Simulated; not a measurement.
Rn XLVI, 41 electrons, occupied as [Kr] 4d5.

Calculated with a radial shooting solver on a logarithmic mesh with Libxc functionals: scalar-relativistic Kohn-Sham, LB94 model potential, spin-polarised, spherical densities, finite nucleus; open shells are filled with parallel spins first (spin-orbit coupling, left out, can overturn this in heavy ions); Fermi nuclear charge, rms radius 5.6915 fm.

Energy parts (eV):
kinetic: 698505.58
electron-nucleus: -1423472.68
Hartree: 130047.03
(The LB94 potential has no energy functional, so no total or exchange-correlation energy is given.)

Orbitals (lengths in bohr, moments of r in powers of bohr):
orbital  occ.  eigenvalue (eV)       <r^4>
1s up       1        -101032.9   2.768e-07
1s down     1        -101033.2   2.768e-07
2s up       1        -20198.28  0.00003902
2s down     1        -20196.22  0.00003899
2p up       3        -17470.16  0.00003342
2p down     3        -17468.72  0.00003339
3s up       1        -6552.344    0.001328
3s down     1        -6550.933    0.001330
3p up       3        -5776.956    0.001490
3p down     3        -5775.580    0.001492
3d up       5        -5047.782    0.001118
3d down     5        -5043.997    0.001121
4s up       1        -2948.336     0.02078
4s down     1        -2938.979     0.02070
4p up       3        -2667.874     0.02515
4p down     3        -2657.886     0.02510
4d up       5        -2381.377     0.02625
4d down     0        -2372.168     0.02616
5s up       0        -1680.252      0.1734
5s down     0        -1674.379      0.1745
5p up       0        -1553.268      0.2097
5p down     0        -1547.813      0.2114

The highest occupied level is 4d up at -2381.4 eV. The density falls to 0.001 e/bohr^3 at r = 0.94 bohr.

Timing: the calculation behind this took 0.34 s (wall time) on one thread (processor not recorded).
